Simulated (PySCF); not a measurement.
Members of one series of related molecules.

All values: B3LYP/def2-SVPD (PySCF) at GFN2-xTB geometries, gas phase, one conformer each. Core orbitals are frozen in the response; Δα² is half the sum of the squared differences of the principal polarisabilities.

Task: Rank by dipole moment, highest first.
A. `[CH3:1][O:2][CH2:3][P:4]([CH3:5])[CH2:6][PH2:7]` with C1–O2–C3–P4 -75°, O2–C3–P4–C5 -166°, C3–P4–C6–P7 53°, P4–C6–P7–H 55° and 146°
B. `[CH3:1][P:2]([CH2:3][PH2:4])[CH2:5][PH2:6]` with C1–P2–C3–P4 85°, P2–C3–P4–H -46° and 46°, C1–P2–C5–P6 -69°, P2–C5–P6–H -160° and -68°
C. `[CH3:1][P:2]([CH2:3][PH2:4])[CH:5]1[CH2:6][CH2:7]1` with C1–P2–C3–P4 83°, P2–C3–P4–H -48° and 44°, C1–P2–C5–C6 -95°
D. `[CH3:1][P:2]([CH2:3][PH2:4])[CH2:5][C:6]#[N:7]` with C1–P2–C3–P4 74°, P2–C3–P4–H 70° and 163°, C1–P2–C5–C6 166°

Result: D (3.82 D), A (1.90 D), C (1.73 D), B (1.22 D).

Task: Rank by HOMO energy, highest first.
A. `CP(CP)C1CC1`
B. `COCP(C)CP`
C. `CP(CP)CC#N`

Result: B (-6.23 eV), A (-6.55 eV), C (-7.14 eV).

Task: Rank by polarisability anisotropy Δα, lowest first.
A. `[CH3:1][P:2]([CH2:3][PH2:4])[CH2:5][PH2:6]` with C1–P2–C3–P4 85°, P2–C3–P4–H -46° and 46°, C1–P2–C5–P6 -69°, P2–C5–P6–H -160° and -68°
B. `[CH3:1][O:2][CH2:3][P:4]([CH3:5])[CH2:6][PH2:7]` with C1–O2–C3–P4 -75°, O2–C3–P4–C5 -166°, C3–P4–C6–P7 53°, P4–C6–P7–H 55° and 146°
C. `[CH3:1][P:2]([CH2:3][PH2:4])[CH:5]1[CH2:6][CH2:7]1` with C1–P2–C3–P4 83°, P2–C3–P4–H -48° and 44°, C1–P2–C5–C6 -95°
D. `[CH3:1][P:2]([CH2:3][PH2:4])[CH2:5][C:6]#[N:7]` with C1–P2–C3–P4 74°, P2–C3–P4–H 70° and 163°, C1–P2–C5–C6 166°

Result: B (4.40 Å³), D (4.90 Å³), C (6.05 Å³), A (7.91 Å³).

All values together:

```tsv
SMILES	change	formula	μ (D)	HOMO (eV)	LUMO (eV)	α (Å³)	Δα (Å³)	electrons	α per electron (Å³)
CP(CP)C1CC1	parent	C5H12P2	1.73	-6.55	0.18	16.66	6.05	72	0.231
COCP(C)CP	cPr replaced by CH2OCH3	C4H12OP2	1.90	-6.23	0.26	16.04	4.40	74	0.217
CP(CP)CP	cPr replaced by CH2PH2	C3H11P3	1.22	-6.63	0.00	17.53	7.91	74	0.237
CP(CP)CC#N	cPr replaced by CH2CN	C4H9NP2	3.82	-7.14	-0.36	15.42	4.90	70	0.220
```

Conformers: `[CH3:1][P:2]([CH2:3][PH2:4])[CH:5]1[CH2:6][CH2:7]1` with C1–P2–C3–P4 83°, P2–C3–P4–H -48° and 44°, C1–P2–C5–C6 -95°; `[CH3:1][O:2][CH2:3][P:4]([CH3:5])[CH2:6][PH2:7]` with C1–O2–C3–P4 -75°, O2–C3–P4–C5 -166°, C3–P4–C6–P7 53°, P4–C6–P7–H 55° and 146°; `[CH3:1][P:2]([CH2:3][PH2:4])[CH2:5][PH2:6]` with C1–P2–C3–P4 85°, P2–C3–P4–H -46° and 46°, C1–P2–C5–P6 -69°, P2–C5–P6–H -160° and -68°; `[CH3:1][P:2]([CH2:3][PH2:4])[CH2:5][C:6]#[N:7]` with C1–P2–C3–P4 74°, P2–C3–P4–H 70° and 163°, C1–P2–C5–C6 166°.

Task: Give the shifts from the parent, `CP(CP)C1CC1`.

Result: 
```csv
SMILES,change in μ (D),change in HOMO (eV),change in LUMO (eV),change in mean α (Å³)
COCP(C)CP,+0.17,+0.32,+0.08,-0.62
CP(CP)CP,-0.51,-0.08,-0.18,+0.87
CP(CP)CC#N,+2.09,-0.59,-0.54,-1.24
```

Run times: 4 timed runs behind this (TDDFT B3LYP/def2-SVPD; inputs of 16 to 19 atoms) took 68 s to 2.3 min of wall time each, on one thread (processor not recorded).
